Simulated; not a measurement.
The francium ion Fr4+, 83 electrons, occupied as [Xe] 4f14 5d9 6s2 6p3 6d1 (not the ground configuration).

All-electron calculation, Dirac Kohn-Sham, LDA (Slater exchange, Perdew-Zunger correlation), spin-unpolarised, spherical densities, point nucleus; open shells fill j = l - 1/2 first. Program: a radial shooting solver on a logarithmic mesh with Libxc functionals.

Energy parts (hartree):
part                       energy
total                 -24310.0973
kinetic                29001.3787
electron-nucleus      -61960.5620
Hartree                 9067.5196
exchange-correlation    -418.4336

Orbitals (lengths in bohr, moments of r in powers of bohr):
orbital	occ.	eigenvalue (hartree)	<r^4>	<r>	<1/r>
1s1/2	2	-3718.512	2.624e-07	0.01480	111.6
2s1/2	2	-681.1429	0.00003662	0.06148	27.87
2p1/2	2	-655.7094	0.00002128	0.05012	27.78
2p3/2	4	-548.8710	0.00003697	0.05968	21.36
3s1/2	2	-169.3681	0.001311	0.1599	10.18
3p1/2	2	-157.8321	0.001123	0.1507	10.09
3p3/2	4	-133.5914	0.001683	0.1680	8.394
3d3/2	4	-114.9348	0.001082	0.1453	8.299
3d5/2	6	-109.8816	0.001218	0.1505	7.940
4s1/2	2	-42.33512	0.02760	0.3501	4.350
4p1/2	2	-37.23747	0.02856	0.3496	4.240
4p3/2	4	-31.09326	0.04167	0.3852	3.653
4d3/2	4	-22.86303	0.04559	0.3851	3.467
4d5/2	6	-21.71983	0.05078	0.3961	3.341
4f5/2	6	-10.94723	0.06222	0.3941	3.046
4f7/2	8	-10.66659	0.06571	0.3998	2.998
5s1/2	2	-9.92411	0.5516	0.7474	1.886
5p1/2	2	-8.04008	0.6898	0.7847	1.772
5p3/2	4	-6.69589	1.021	0.8656	1.559
5d3/2	4	-3.95940	1.951	0.9966	1.327
5d5/2	5	-3.76731	2.196	1.026	1.282
6s1/2	2	-2.57571	12.79	1.646	0.8023
6p1/2	2	-2.03621	19.71	1.825	0.7165
6p3/2	1	-1.79541	28.65	2.008	0.6415
6d3/2	1	-1.12146	81.05	2.588	0.4925
6d5/2	0	-1.09376	88.63	2.649	0.4805

The highest occupied level is 6d3/2 at -30.517 eV. Summed over all electrons, <r^2> = 48.10 bohr^2, which gives a Langevin (diamagnetic) susceptibility term of -38.1 x 10^-6 cm^3/mol. The density falls to 0.001 e/bohr^3 at r = 3.84 bohr.

Time and hardware: the calculation behind this took 0.2 s (wall time) on one thread (processor not recorded).
